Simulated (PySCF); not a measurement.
**Finite-field polarisability of P⁺ (phosphorus, charge +1)**

[Ne] 3s2 3p2, high-spin 3P determinant. Calculation: PySCF 2.14, in def2-TZVPPD (6s5p4d1f, 48 functions); no relativity, point nucleus. Frozen: [Ne]. Energy changes in a uniform field (μhartree):

```csv
axis,F (au),HF,MP2,CCSD,CCSD(T)
x,0.0038,-102.234,-97.967,-97.353,-97.250
x,0.0076,-408.958,-391.900,-389.436,-389.021
y,0.0037,-101.333,-98.208,-96.879,-96.738
y,0.0074,-405.419,-392.924,-387.608,-387.046
```

By symmetry the remaining axis equals y.

Question: Derive α along x at CCSD(T) from the two fields.

Answer: With ΔE = −αF²/2 − γF⁴/24, α = −(16 ΔE(F) − ΔE(2F))/(6F²) = 13.47 bohr³.

Question: And the mean polarisability at each level?

Answer: The components xx, yy, zz at CCSD(T) are 13.47, 14.13, 14.13, the third axis being equal by symmetry to one of the two computed. Means: HF 14.59, MP2 14.09, CCSD 13.93, CCSD(T) 13.91 bohr³.
